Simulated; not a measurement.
Reactions of FH₃HfO₃, SMILES `[OH][Hf]([OH])([OH])[F]`.

Computed with an electronic-structure code on PBE0-D4/def2-TZVP structures; ΔE is electronic, products minus reactants. CCSD(T)/CBS is the MP2 limit (def2-TZVPP, def2-QZVPP) plus CCSD(T) − MP2 in def2-TZVPP, frozen cores. This one scheme is used for every species. Functionals use def2-TZVPP. Elements past krypton have def2 core potentials. For Hf, Sn outer-core shells are correlated without core-valence functions, which leaves a few kJ/mol of doubt a bond. Each species was taken in one conformer, which may not be the lowest.

```csv
reaction,PBE-D4 (kcal/mol),MP2/CBS(def2) (kcal/mol),ωB97X-V (kcal/mol),r2SCAN-D4 (kcal/mol)
`[OH][Hf]([OH])([OH])[F]` + NH₃ → `[NH2][Hf]([OH])([OH])[OH]` + H–F,30.1,28.2,31.6,31.6
`[OH][Hf]([OH])([OH])[F]` + H₂S → `[OH][Hf]([OH])([OH])[SH]` + H–F,19.5,17.3,21.9,20.7
`[OH][Hf]([OH])([OH])[F]` + `N=C=O` → `O=C=[N][Hf]([OH])([OH])[OH]` + H–F,11.2,6.9,11.0,11.4
`[OH][Hf]([OH])([OH])[F]` + HCl → `[OH][Hf]([OH])([OH])[Cl]` + H–F,3.3,0.3,3.9,3.2
`[OH][Hf]([OH])([OH])[F]` + ethylmethylamine → `CC[N](C)[Hf]([OH])([OH])[F]` + H₂O,14.9,14.3,17.6,16.6
`[OH][Hf]([OH])([OH])[F]` + `N=C=O` → `O=C=[N][Hf]([OH])([OH])[F]` + H₂O,-1.9,-3.9,-2.0,-2.0
`[OH][Hf]([OH])([OH])[F]` + `CC(C)[O][Sn][Cl]` → `CC(C)[O][Hf]([OH])([OH])[F]` + `[OH][Sn][Cl]`,0.1,0.2,-0.3,-0.6
`[OH][Hf]([OH])([OH])[F]` + NH₃ → `[NH2][Hf]([OH])([OH])[F]` + H₂O,15.8,15.7,17.0,16.9
`[OH][Hf]([OH])([OH])[F]` + H–F → `[OH][Hf]([OH])([F])[F]` + H₂O,-13.6,-11.3,-13.5,-13.8
`[OH][Hf]([OH])([OH])[F]` + HCl → `[OH][Hf]([OH])([F])[Cl]` + H₂O,-9.6,-10.4,-9.0,-10.0
```

(1) Give the CCSD(T)/CBS values in the same order. (An estimate is asked.)

Largest T1 diagnostic: 0.018, for `N=C=O`.

Results:

(1) Computed: 28.7, 18.6, 7.9, 1.6, 15.0, -3.7, -0.3, 15.6, -12.0, -9.9 kcal/mol.

Wall-clock times of runs on species here (2 to 18 atoms): PBE-D4/def2-TZVPP single point (20 runs), 0.2 to 6 s each on 2 to 4 threads, plus one NVIDIA H100 GPU for 3 of the runs; PBE0-D4/def2-TZVP vibrational analysis (15 runs), 0.8 s to 4.1 min each on 2 to 4 threads. They ran on various AMD EPYC and Arm Neoverse processors (where recorded). Some hosts and some GPUs were shared, and the program was a development build.
